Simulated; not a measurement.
The numbers below are computed, except where a source is named.
All-electron atom: Zn II in [Ar] 3d10 4s1 (the NIST ground configuration). Code: a radial shooting solver on a logarithmic mesh with Libxc functionals. Model: non-relativistic Kohn-Sham, LB94 model potential, spin-polarised, spherical densities, point nucleus; open shells are filled with parallel spins first.

Radial electron density D(r) = 4 pi r^2 rho(r):

| r (bohr) | D(r) (e/bohr) | spin D(r) |
|---|---|---|
| 0.005006 | 4.307 | 0.00229 |
| 0.00657 | 6.757 | 0.00357 |
| 0.008693 | 10.42 | 0.00546 |
| 0.01141 | 15.26 | 0.00788 |
| 0.01498 | 21.26 | 0.0107 |
| 0.01966 | 27.77 | 0.0133 |
| 0.02601 | 33.52 | 0.0144 |
| 0.03414 | 36.30 | 0.0127 |
| 0.04481 | 35.16 | 0.00770 |
| 0.05882 | 31.38 | 0.00252 |
| 0.07783 | 29.21 | 0.00498 |
| 0.1022 | 32.73 | 0.0218 |
| 0.1341 | 39.62 | 0.0454 |
| 0.176 | 41.26 | 0.0507 |
| 0.2329 | 32.41 | 0.0319 |
| 0.3057 | 21.82 | 0.0477 |
| 0.4012 | 20.21 | 0.138 |
| 0.5267 | 24.04 | 0.197 |
| 0.6968 | 22.28 | 0.108 |
| 0.9146 | 14.32 | 0.0199 |
| 1.201 | 6.854 | 0.149 |
| 1.576 | 2.867 | 0.409 |
| 2.085 | 1.198 | 0.500 |
| 2.737 | 0.4864 | 0.337 |
| 3.592 | 0.1442 | 0.125 |
| 4.715 | 0.02382 | 0.0226 |
| 6.239 | 0.001544 | 0.00152 |

D(r) has 3 maxima, at r = 0.0361, 0.161, 0.575 bohr, and minima at 0.0766, 0.365 bohr, inside which lie 2.12, 11.03 electrons.

The calculation behind this took 6.7 s of wall time on one thread (processor not recorded).
